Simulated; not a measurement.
Two structures of C2H7GaO, closed shell, reached by relaxing down either side of one saddle point (PBE0-D4/def2-TZVP). Energies are electronic, without zero-point energy. Computed with an electronic-structure code (basis: def2-TZVPP and def2-QZVPP); correlated methods freeze the cores. Filled d shells of the heavier atoms are correlated. The def2 sets are not built for correlating such inner shells, so the correlated values are less sure here. Extrapolation: Hartree–Fock as exp(−7.88 √X), correlation as X^−2.97. First:

| atom | x (Å) | y (Å) | z (Å) |
| --- | --- | --- | --- |
| Ga1 | 0.7789 | 1.9188 | 0.8621 |
| O2 | 0.8878 | 0.1807 | 0.4835 |
| C3 | 0.2447 | -0.4192 | -0.6145 |
| C4 | -0.8465 | -1.3600 | -0.1535 |
| H5 | -0.1792 | 0.3341 | -1.2962 |
| H6 | 1.5530 | 2.3384 | 2.1439 |
| H7 | -0.0639 | 2.7825 | -0.1343 |
| H8 | 0.9959 | -0.9779 | -1.1873 |
| H9 | -0.4382 | -2.1094 | 0.5276 |
| H10 | -1.6330 | -0.8135 | 0.3739 |
| H11 | -1.2995 | -1.8745 | -1.0054 |

Second:

Ga1  (0.630, 2.251, 0.225)
O2  (0.321, 0.163, 0.599)
C3  (-0.231, -0.546, -0.218)
C4  (-0.466, -1.990, -0.006)
H5  (-0.058, 2.194, -1.206)
H6  (-0.209, 2.825, 1.427)
H7  (2.203, 2.265, 0.290)
H8  (-0.576, -0.100, -1.167)
H9  (0.011, -2.551, -0.817)
H10  (-0.086, -2.319, 0.959)
H11  (-1.539, -2.191, -0.086)
(Å)

Problem. Which bonds change from the first to the second?

Solution. C₂H₇GaO ([CH3][CH2][O][GaH2]) → C₂H₄O (CC=O) + GaH₃ (still joined by a long Ga–O bond); bonds formed: Ga1–H5; bonds broken: C3–H5; bonds weakened to dative contacts: Ga1–O2.

Problem. Give the saddle point's structure and its height above each. (Judge from chemistry; the value comes from the calculation.)

Solution. The calculation gives: 141.3 kJ/mol above the first and 54.4 kJ/mol above the second (CCSD(T) at an estimated basis limit (MP2 extrapolated from triple and quadruple zeta, plus CCSD(T) − MP2 in triple zeta)).
```csv
atom,x (Å),y (Å),z (Å)
Ga1,0.4719,1.7673,0.3767
O2,1.3236,-0.1109,0.3274
C3,0.3922,-0.4748,-0.4377
C4,-0.6796,-1.4000,0.0254
H5,-0.6640,1.0464,-0.5926
H6,-0.0543,1.8557,1.8402
H7,1.4457,2.6779,-0.4276
H8,0.5335,-0.3975,-1.5265
H9,-0.2649,-2.4141,-0.0293
H10,-0.9467,-1.1976,1.0621
H11,-1.5573,-1.3524,-0.6182
```

T1 diagnostic: at most 0.017.

Such eliminations are a main way in which metal alkyl precursors decompose in metal-organic vapour deposition.

Labels in which every atom is bracketed show which atoms are joined, not bond orders.

For scale, one of the runs: CCSD(T)/def2-TZVPP, 239 basis functions, launched by `dft run in.yaml --threads 4 --pin off --events-out ev --progress --plain --max-ram 9574MiB`. Hardware: 4 CPU threads of an Arm Neoverse V1, shared host. Wall time 2.6 min; peak host memory 4.7 GiB.
